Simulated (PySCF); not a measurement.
Isomers C₆H₅Cl:

A. SMILES C1(=C)C=CC=C1Cl
B. SMILES C=C/C(=C/C#C)Cl
C. SMILES C(#CC#C)CCCl

Spectrum 1. $^{1}$H NMR (300 MHz, computed): δ 6.57 (m, 1H), 6.23 (m, 1H), 5.76 (d, 1H), 5.74 (m, 1H), 3.48 (d, 1H). $^{13}$C{$^{1}$H} NMR (computed): δ 158.8 (C), 140.3 (CH), 128.9 (CH2), 115.7 (CH), 101.8 (CH), 84.3 (C).

Spectrum 2. $^{1}$H NMR (300 MHz, computed): δ 6.60 (m, 1H), 6.55 (br s, 1H), 6.48 (m, 1H), 6.24 (d, 1H), 6.24 (br s, 1H). $^{13}$C{$^{1}$H} NMR (computed): δ 156.1 (C), 139.3 (CH), 137.3 (C), 136.4 (CH), 133.6 (CH2), 128.1 (CH).

Spectrum 3. $^{1}$H NMR (300 MHz, computed): δ 3.64 (t, 2H), 2.74 (t, 2H), 1.24 (s, 1H). $^{13}$C{$^{1}$H} NMR (computed): δ 77.2 (C), 75.5 (C), 73.6 (C), 72.9 (CH), 48.2 (CH2), 26.3 (CH2).

Theory: geometry: GFN2-xTB, σ from GIAO-PBE0/pcSseg-1, in PySCF 2.14 (averaged over atoms made equivalent by symmetry, fast rotation or ring inversion, a single conformation, isolated molecule, non-relativistic).

Shifts are taken against calculated references (same method and geometry level): TMS for $^{1}$H, $^{13}$C. Where no couplings were computed, multiplicities follow the n + 1 count of equivalent neighbours, and m marks all less simple cases (inequivalent or close neighbours, rings, F or P nearby). Shifts are as computed. Against solution values, carbons near 30 ppm lie about +3 ppm off and those near 130 ppm about +5 ppm; carbons on Cl a further +6 ppm. Of 1211 compounds with measured shifts, 218 miss one by over three times the rms of a fit or turn the order of signals round; such compounds aren't used in these exercises. Carbons bonded to Cl come out too deshielded.

Q: Which spectrum belongs to which compound?

A: 1–B, 2–A, 3–C.

- Spectrum 1 (B): 6 $^{13}$C signals; δC 158.8 is a fully substituted alkene carbon; δC 140.3 is an alkene CH.
- Spectrum 2 (A): 6 $^{13}$C signals; δC 156.1 is a fully substituted alkene carbon; δC 139.3 is an alkene CH.
- Spectrum 3 (C): 6 $^{13}$C signals; δC 77.2 is an alkyne carbon; δC 75.5 is an alkyne carbon.

Cost: 3 timed runs behind this (PBE0/pcSseg-1 NMR shielding; inputs of 12 atoms) took 15 to 21 s of wall time each, on one thread of various Arm Neoverse and Intel Xeon processors. The hosts were shared with other jobs, which can slow a run.
